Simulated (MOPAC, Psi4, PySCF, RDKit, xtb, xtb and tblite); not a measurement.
Two geometries of C₅H₆O, SMILES C#CCCC=O, relaxed at GFN2-xTB with one dihedral held; other torsions can differ between them too.

Structure A

```
12

C     -0.2718    -3.7801    -0.6020
C      0.3250    -2.8306    -1.0188
C      1.0285    -1.6593    -1.4972
C      0.8584    -0.4638    -0.5459
C      2.1633     0.0383     0.0023
O      3.2507    -0.3830    -0.2704
H     -0.7825    -4.6246    -0.2472
H      2.0955    -1.8953    -1.5690
H      0.6690    -1.4136    -2.4990
H      0.3684     0.3783    -1.0410
H      0.2291    -0.7323     0.3076
H      2.0369     0.8777     0.7155
```

Structure B

```
12

C     -2.3754     0.5690     0.3476
C     -1.3738    -0.0801     0.4308
C     -0.1616    -0.8703     0.5139
C      0.8671    -0.4559    -0.5472
C      1.2770     0.9815    -0.4081
O      2.3902     1.3996    -0.5572
H     -3.2548     1.1371     0.2846
H      0.2712    -0.7535     1.5119
H     -0.4178    -1.9244     0.3761
H      1.7495    -1.0967    -0.5030
H      0.4179    -0.5584    -1.5405
H      0.4348     1.6557    -0.1573
```

**Question.** Which is lower in energy at the level DF-MP2 (frozen core)/cc-pVTZ // GFN2-xTB (Psi4), and by how much?

**Answer.** B is lower, by 3.52 kJ/mol (dihedral C2–C3–C4–C5: 120° in A, 60° in B).

E(B) − E(A) in kJ/mol at the other levels, on the same two geometries: GFN2-xTB (xtb and tblite) -4.94; MMFF94 // GFN2-xTB (RDKit) -10.31; PBE/def2-TZVP // GFN2-xTB (Psi4) 0.05; PBE-D3(BJ)/def2-TZVP // GFN2-xTB (Psi4) -0.72; HF/cc-pVTZ // GFN2-xTB (Psi4) -3.96; UFF // GFN2-xTB (RDKit) -22.77; AM1, restricted, heats of formation // GFN2-xTB (MOPAC) -4.88; PM6, restricted, heats of formation // GFN2-xTB (MOPAC) -4.97; GFN1-xTB // GFN2-xTB (xtb) -2.31; restricted B3LYP/6-31G*, spherical d, density fitting // GFN2-xTB (PySCF) -1.26; restricted MP2 (frozen core)/3-21G // GFN2-xTB (PySCF) 1.36; restricted Hartree-Fock/LANL2DZ // GFN2-xTB (PySCF) -6.46; restricted B3LYP/LANL2DZ // GFN2-xTB (PySCF) -3.52.
